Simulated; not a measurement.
Sg3+, 103 electrons, occupied as [Rn] 5f14 6d3.

Method: scalar-relativistic Kohn-Sham, PBE, spin-unpolarised, spherical densities, point nucleus; computed with a radial shooting solver on a logarithmic mesh with Libxc functionals.

Energy parts (eV):
| part | energy |
|---|---|
| total | -1102941.28 |
| kinetic | 1412460.70 |
| electron-nucleus | -2895203.00 |
| Hartree | 396521.24 |
| exchange-correlation | -16720.22 |

Orbitals (lengths in bohr, moments of r in powers of bohr; <r^-3> diverges for s and p1/2):
orbital  occ.  eigenvalue (eV)      <r^2>   <1/r>      <r>  <r^-3>
1s          2        -166563.2  0.0001686   165.8  0.01081       -
2s          2        -33039.86   0.002473   39.04  0.04540       -
2p          6        -25626.03   0.002455   29.09  0.04466   89430
3s          2        -8727.037    0.01599   14.05   0.1180       -
3p          6        -6734.679    0.01854   11.35   0.1263   22980
3d         10        -5406.725    0.01569   10.31   0.1159    2178
4s          2        -2427.989    0.07189   6.147   0.2524       -
4p          6        -1783.080    0.08873   5.114   0.2796    6500
4d         10        -1276.989    0.09570   4.596   0.2887   576.0
4f         14        -785.6116    0.08820   4.249   0.2762   134.5
5s          2        -610.1683     0.2847   2.878   0.5046       -
5p          6        -399.9630     0.3768   2.389   0.5795    1766
5d         10        -221.2298     0.4964   2.022   0.6616   134.5
5f         14         -57.6634     0.8759   1.523   0.8600   19.79
6s          2        -119.2200      1.291   1.251    1.076       -
6p          6         -67.9680      2.064  0.9571    1.357   298.5
6d          3         -29.0976      4.463  0.6391    1.978   12.19
7s          0         -29.9286      7.232  0.4962    2.551       -
7p          0         -20.0907      12.22  0.3773    3.318   45.27

The highest occupied level is 6d at -29.098 eV. The configuration is held as typed, so some empty levels lie below it. The density falls to 0.001 e/bohr^3 at r = 3.65 bohr. Summed over all electrons, <r^2> = 51.60 bohr^2, which gives a Langevin (diamagnetic) susceptibility term of -40.9 x 10^-6 cm^3/mol.

Cost: the run behind this took 0.23 s of wall time on one thread (processor not recorded).
